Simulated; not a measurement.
The numbers below are computed, except where a source is named.
All-electron atom: neutral curium in [Rn] 5f7 6d1 7s2 (the NIST ground configuration).

Code: a radial shooting solver on a logarithmic mesh with Libxc functionals. Model: scalar-relativistic Kohn-Sham, PBE, spin-polarised, spherical densities, finite nucleus; open shells are filled with parallel spins first (spin-orbit coupling, left out, can overturn this in heavy ions); Fermi nuclear charge, rms radius 5.8153 fm.

Energy parts (eV):
| part | energy |
|---|---|
| total | -848982.06 |
| kinetic | 1015882.96 |
| electron-nucleus | -2164817.16 |
| Hartree | 313829.39 |
| exchange-correlation | -13877.25 |

Orbitals (lengths in bohr, moments of r in powers of bohr; <r^-3> diverges for s and p1/2; r(90%) holds 90 % of the orbital's charge):
orbital  occ.  eigenvalue (eV)  <r^-3>  r(90%)
1s down     1        -128701.7       -  0.0238
1s up       1        -128701.7       -  0.0238
2s up       1        -24469.03       -  0.0841
2s down     1        -24468.99       -  0.0841
2p up       3        -20025.23   57040  0.0830
2p down     3        -20025.20   57040  0.0830
3s up       1        -6265.796       -   0.204
3s down     1        -6264.969       -   0.204
3p up       3        -5044.181   14070   0.215
3p down     3        -5043.310   14070   0.215
3d up       5        -4049.855    1502   0.203
3d down     5        -4049.169    1502   0.203
4s up       1        -1638.524       -   0.427
4s down     1        -1637.990       -   0.427
4p up       3        -1239.922    3785   0.467
4p down     3        -1239.482    3783   0.467
4d up       5        -861.8067   371.4   0.495
4d down     5        -861.3151   371.3   0.495
4f up       7        -470.0040   84.54   0.505
4f down     7        -469.2121   84.53   0.504
5s up       1        -373.9733       -   0.866
5s down     1        -371.3449       -   0.863
5p up       3        -248.4388   935.7   0.985
5p down     3        -245.0160   945.8   0.981
5d up       5        -122.3198   76.21    1.17
5d down     5        -118.1930   77.21    1.17
6s up       1         -57.2294       -    1.90
6s down     1         -53.1908       -    1.93
6p up       3         -27.0016   150.8    2.42
6p down     3         -23.9032   141.6    2.48
5f up       7          -8.1976   8.584    1.95
7s up       1          -4.7919       -    5.53
5f down     0          -4.0426   8.274    2.08
7s down     1          -3.9855       -    5.89
6d up       1          -2.4578   4.426    4.91
6d down     0          -1.2140   3.106    6.03

The highest occupied level is 6d up at -2.458 eV. The configuration is held as typed, so some empty levels lie below it. Summed over all electrons, <r^2> = 97.31 bohr^2, which gives a Langevin (diamagnetic) susceptibility term of -77.1 x 10^-6 cm^3/mol.

Cost: the run behind this took 0.46 s on one thread (processor not recorded).
